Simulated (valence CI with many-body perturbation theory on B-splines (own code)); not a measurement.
**From CI to CI+MBPT in Og36+**

Calculated by relativistic CI+MBPT: four valence electrons over a frozen Dirac-Fock core [Xe] 4f14 5d10, radial functions for each j: 8 s, 8 p, 9 d, 9 f, 6 g, 3 h, 2 i, with the one-electron correlation potential Σ1 (screened to all orders), the two-electron term Σ2, the three-electron term Σ3, Breit, model QED; selected single and double excitations, second order for the rest (own B-spline code, finite nucleus).

No measured spectrum was set against this ion. As an estimate, large intervals hold to a few tenths of a per cent, small ones and those within an open d or f shell to about a per cent. Core correlation moves these levels by up to 15000 cm⁻¹, and in measured spectra 5 to 20 % of such shifts remained as error; rates that hang on mixing are uncertain with them. The start configuration was taken from a lighter ion of the sequence.

Each rung adds one term. CI alone is the Dirac-Coulomb CI over the frozen core; QED comes last and gives the full result, which names the levels. Energies are above (5f5/2^4) J=4 on the same rung, in cm⁻¹.

Levels are named by their leading jj configuration (3d3/2^4 stands for four electrons in 3d with j = 3/2), which in mixed levels can hold well under half, so a name can repeat and another be missing. Letters in brackets count levels of one name in rising energy.

```
                    Level  CI alone     Σ1      Σ2    Σ3  Breit    QED    Full
            (5f5/2^4) J=2     22568   -5.4    -996  +360   +390   -4.1   22312
            (5f5/2^4) J=0     74080   +100   -2518  +320   +707    +34   72723
  (5f5/2^3 5f7/2) J=5 [a]     84726  +1505   +1269   +97  -2407   +369   85559
  (5f5/2^3 5f7/2) J=4 [a]     98160  +1469    +841   +84  -2151   +356   98759
  (5f5/2^3 5f7/2) J=1 [a]    102084  +1505    +612  +465  -1849   +363  103180
  (5f5/2^3 5f7/2) J=6 [a]    109035  +1581    +153   -70  -2962   +381  108119
  (5f5/2^3 5f7/2) J=3 [a]    110189  +1514    +772  +243  -2146   +364  110936
  (5f5/2^3 5f7/2) J=2 [a]    111623  +1513     +49  +285  -2000   +362  111832
      (5f5/2^3 5f7/2) J=7    114675  +1531   -1057  -126  -3178   +368  112212
  (5f5/2^3 5f7/2) J=3 [b]    114373  +1520    -233  +447  -1949   +368  114526
      (5f5/2^3 5f7/2) J=8    118440  +1503   -1723  +0.7  -3465   +362  115118
  (5f5/2^3 5f7/2) J=2 [b]    121671  +1565    +675  -224  -2093   +377  121970
  (5f5/2^3 5f7/2) J=5 [b]    132990  +1576   -1107   +58  -2575   +376  131319
  (5f5/2^3 5f7/2) J=4 [b]    145420  +1590   -2124  +829  -2360   +379  143734
  (5f5/2^3 5f7/2) J=1 [b]    153970  +1600   -1712  +472  -1598   +389  153121
  (5f5/2^3 5f7/2) J=4 [c]    167099  +1775   -2081  +185  -2446   +430  164963
  (5f5/2^3 5f7/2) J=6 [b]    171680  +1675   -3179  +326  -2766   +403  168139
         (5f5/2^3 6s) J=4    147614  -2840  +13511  +607  +8069  +8719  175681
  (5f5/2^3 5f7/2) J=3 [c]    180296  +1786   -3098  +572  -2194   +425  177787
  (5f5/2^3 5f7/2) J=5 [c]    181042  +1862   -3158  +292  -2673   +444  177808
  (5f5/2^3 5f7/2) J=2 [c]    180350  +1833   -2933  +599  -2195   +434  178088
(5f5/2^2 5f7/2^2) J=6 [a]    183945  +2940   +2145   +16  -4749   +726  185023
         (5f5/2^3 6s) J=5    160516  -2838  +15164  +410  +7906  +8690  189848
(5f5/2^2 5f7/2^2) J=7 [a]    197881  +3048   +1322   +31  -5318   +746  197711
(5f5/2^2 5f7/2^2) J=8 [a]    204959  +3038    +575  +103  -5637   +743  203781
(5f5/2^2 5f7/2^2) J=4 [a]    202691  +3005   +2169   -19  -4407   +744  204183
(5f5/2^2 5f7/2^2) J=5 [a]    205296  +2950   +1342   +15  -4475   +720  205848
(5f5/2^2 5f7/2^2) J=2 [a]    205224  +3012   +2388  +317  -4127   +736  207550
(5f5/2^2 5f7/2^2) J=3 [a]    207825  +3034   +1949  +362  -4355   +737  209552
         (5f5/2^3 6s) J=1    181776  -2788  +12629  +771  +8516  +8718  209622
    (5f5/2^2 5f7/2^2) J=1    212153  +3040   +2453  +2.5  -4185   +738  214201
```

The middle columns are the shifts that each term adds.

**Question.** How does the ionisation energy move along the ladder, and which term matters most?

**Answer.** CI alone 1130.7, + Σ1 1133.9, + Σ2 1138.0, + Σ3 1137.9, + Breit 1137.5, + QED 1137.7 eV. The largest step is Σ2, 4.1 eV.

The run behind this took 7 min (wall time) on one thread of Arm Neoverse V1. The host was shared with other jobs, which can slow a run.
